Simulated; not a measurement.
A set of 12 reactions (redistribution), with CCSD(T)/CBS values in kJ/mol:

```csv
reaction,ΔE
`[NH2][AlH][SiH](F)[SiH3]` + `O=C([SiH3])O[SiH3]` → `[NH2][AlH][C](=O)O[SiH3]` + `F[SiH]([SiH3])[SiH3]`,-13.4
`[NH2][Sn][SH]` + `FC([SiH3])S` → `[SH][Sn][SH]` + `NC(F)[SiH3]`,-61.6
`O[Si](O)(F)O[SiH3]` + `C[NH][Al]([F])[Br]` → `O[Si](F)(Br)O[SiH3]` + `C[NH][Al]([OH])[F]`,52.5
`[GeH3][C]#[C][GeH3]` + `BC(O)(F)Cl` → `B[C](F)(Cl)[GeH3]` + `OC#[C][GeH3]`,60.9
`[NH2][Sn][SH]` + `[OH][Mg][O][SiH3]` → `[NH2][Sn][O][SiH3]` + `[OH][Mg][SH]`,36.8
`O[B](F)[InH2]` + `CC(C)[O][GeH2][F]` → `CC(C)OB(O)F` + `[F][GeH2][InH2]`,-148.0
`C[Si](S)(Cl)Cl` + `N[SiH](N)[SiH3]` → `C[Si](N)(Cl)Cl` + `N[SiH]([SiH3])S`,-14.8
`[CH3][Ga]([SiH3])[SH]` + `CB(C)F` → `CB(C)[SiH3]` + `[CH3][Ga]([F])[SH]`,100.8
`NC(=S)[SeH]` + `[SiH3][SiH2]CCl` → `ClC[SiH2][SeH]` + `NC([SiH3])=S`,-94.2
`C[CH](F)[SnH2][F]` + `F[CH2][AlH2]` → `F[CH2][SnH2][F]` + `C[CH](F)[AlH2]`,8.7
`[NH]=[Nb]([OH])([OH])[OH]` + `[O]=[Mo]([OH])([F])=[S]` → `[NH]=[Nb]([OH])([OH])[F]` + `[O]=[Mo]([OH])([OH])=[S]`,-42.4
`OP[SiH3]` + `[SiH3][GeH3]` → `[SiH3]P[SiH3]` + `[OH][GeH3]`,-59.7
```

Computed with an electronic-structure code on PBE0-D4/def2-TZVP structures; ΔE is electronic, products minus reactants. CCSD(T)/CBS adds triple-zeta CCSD(T) − MP2 to the extrapolated MP2 energy (def2 sets, frozen cores). DFT in def2-TZVPP. B3LYP here is the variant with VWN-RPA as its local correlation; programs differ in this. Elements past krypton have def2 core potentials. For Br, Ga, Ge, In, Mg, Mo, Nb, Se, Sn outer-core shells are correlated without core-valence functions, which leaves a few kJ/mol of doubt a bond. Scalar relativity is left out up to krypton. Each species was taken in one conformer, which may not be the lowest. Close contacts that the SMILES don't draw, and that count in the energies: O···B 1.81 Å in `BC(O)(F)Cl`; Cl···B 2.11 Å in `B[C](F)(Cl)[GeH3]`.

Task: Give the mean, mean absolute and largest difference (level minus CCSD(T)/CBS, kJ/mol) for: PBE-D4, r2SCAN-D4, B3LYP-D4, ωB97X-V, ωB97M-V, B2PLYP, r2SCAN, B3LYP, HF/def2-TZVPP, MP2/def2-TZVPP, MP2/def2-QZVPP, SCS-MP2/def2-QZVPP, HF/CBS(def2), CCSD/CBS(def2). (Estimate.)

Result: the program gave:
```csv
level,mean,mean absolute,largest
PBE-D4,-0.9,5.8,-21.2
r2SCAN-D4,-1.0,3.2,-11.4
B3LYP-D4,-1.6,4.2,-12.9
ωB97X-V,-0.7,2.4,-6.6
ωB97M-V,-1.2,2.4,-5.4
B2PLYP,-0.4,1.6,-4.5
r2SCAN,-0.8,3.3,-11.0
B3LYP,-0.7,4.6,11.8
HF/def2-TZVPP,-2.4,7.4,18.5
MP2/def2-TZVPP,0.2,2.8,-12.9
MP2/def2-QZVPP,-0.2,2.8,-11.0
SCS-MP2/def2-QZVPP,0.2,2.9,-7.5
HF/CBS(def2),-2.3,7.2,18.0
CCSD/CBS(def2),-0.2,1.4,-4.6
```

The largest T1 diagnostic in the set is 0.025, for `[O]=[Mo]([OH])([OH])=[S]` (customary mark 0.02).

CCSD(T)/CBS is a level of theory with its own doubt, and the functionals carry their triple-zeta basis error, so these figures describe this set and don't rank the functionals.

Wall times of runs on species here (5 to 15 atoms): PBE-D4/def2-TZVPP single point (47 runs), 0.4 to 10 s each on 2 to 4 threads, plus one NVIDIA H100 GPU for 2 of the runs; wB97X-V/def2-TZVPP single point (47 runs), 1 to 35 s each on 2 to 4 threads, plus one NVIDIA H100 GPU for 2 of the runs; CCSD(T)/def2-QZVPP single point (2 runs), 7 to 29 s each on 2 to 4 threads, plus one NVIDIA H100 GPU for one of the runs; PBE0-D4/def2-TZVP vibrational analysis (35 runs), 11 s to 3.5 min each on 2 to 4 threads, plus one NVIDIA H100 GPU for one of the runs. They ran on various AMD EPYC, Arm Neoverse and Intel Xeon processors (where recorded). Some hosts and some GPUs were shared, and the program was a development build.
